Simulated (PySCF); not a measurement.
Compound: SnH2Me(OEt), C₃H₁₀OSn.
SMILES: `CC[O][SnH2][CH3]`

The closed-shell ground state was solved at several levels (PySCF, density fitting, gas phase). One conformer (not necessarily the lowest) at the PBE0-D3(BJ)/def2-SVP geometry, without solvent, vibrations or thermal averaging. Atoms past krypton carry effective core potentials; spin–orbit coupling is left out.

```csv
level,basis functions,total energy (Eh),HOMO (eV),LUMO (eV),gap (eV),dipole (D)
wB97X-D/def2-SVPD,195,-409.7171,-9.16,1.52,10.68,1.55
PBE0/pcSseg-1 (def2-TZVP on Sn),168,-409.6035,-7.21,-0.03,7.18,1.45
```

(1) Estimate the row for KT2/pcSseg-1 (def2-TZVP on Sn), a basis of 168 functions; the other rows only guide the guess.

(2) Over all these levels, which gives the widest orbital gap and which the narrowest?

(3) How far do the dipole and the HOMO energy spread over the levels?

Answers

(1) Total energy -414.2297 Eh, HOMO -5.83 eV, LUMO -0.98 eV, gap 4.85 eV, dipole 1.32 D.

(2) wB97X-D/def2-SVPD (range-separated hybrid) has the widest, 10.68 eV, and KT2/pcSseg-1 (def2-TZVP on Sn) (GGA) the narrowest, 4.85 eV. Functional and basis both differ between the two, so the spread mixes both effects.

(3) The dipole runs from 1.32 to 1.55 D (mean 1.44 D) and the HOMO from -9.16 to -5.83 eV.

wB97X-D is run here without its empirical dispersion term; that term would change no orbital, density or response property at a fixed geometry.

Wall-clock times with 15 atoms in the input: PBE0/pcSseg-1 Sn:def2-TZVP NMR shielding, 62 s; KT2/pcSseg-1 Sn:def2-TZVP NMR shielding, 76 s; TDDFT wB97X-D/def2-SVPD, 3.9 min. They ran on one thread of AMD EPYC. Each time covers all that its run computed. The hosts were shared, so the times are rough.
